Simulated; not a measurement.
Reaction (ligand exchange at the Si–N bond): `[NH2][GeH2][NH][SiH](N)F` + `OCF` → `N[SiH](F)OCF` + `[NH2][GeH2][NH2]`

Calculated with an electronic-structure code (gas phase, PBE0-D4/def2-TZVP geometries, no zero-point term in ΔE). CBS: MP2 limit from def2 TZ/QZ plus the TZ coupled-cluster correction, frozen cores. DFT in def2-TZVPP. For Ge outer-core shells are correlated without core-valence functions, which leaves a few kJ/mol of doubt a bond. Scalar relativity is left out up to krypton. Each species was taken in one conformer, which may not be the lowest.

```tsv
species	ωB97X-V energy (Eh)
`[NH2][GeH2][NH][SiH](N)F`	-2635.38967
`OCF`	-214.99462
`N[SiH](F)OCF`	-660.42745
`[NH2][GeH2][NH2]`	-2189.96390
```

Question: Work out ΔE.

Answer: ΔE = (-660.42745) + (-2189.96390) − (-2635.38967) − (-214.99462) = -0.00706 Eh = -18.5 kJ/mol. CCSD(T)/CBS gives -17.0 kJ/mol.

Largest T1 diagnostic among the species: 0.011.

In def2-TZVPP, CCSD(T) changes the Hartree–Fock value by +17.3 kJ/mol (the triples alone add +2.7 kJ/mol) and MP2 changes it by +18.4 kJ/mol. The D4 term adds +8.9 kJ/mol with B3LYP and +5.0 kJ/mol with PBE0; it sums over pairs of atoms, weighted by their polarisabilities, and B3LYP, whose exchange is more repulsive, gets the larger term.

B3LYP here is the variant with VWN-RPA as its local correlation; programs differ in this.

Wall times of runs on species here (6 to 14 atoms): PBE0-D4/def2-TZVPP single point (4 runs), 0.9 to 3.3 s each on 2 to 4 threads, plus one NVIDIA H100 GPU for one of the runs; PBE0-D4/def2-TZVP vibrational analysis (2 runs), 24 to 41 s each on 2 threads. They ran on AMD EPYC 7R13 or Arm Neoverse V2 (where recorded). Some hosts and some GPUs were shared, and the program was a development build.
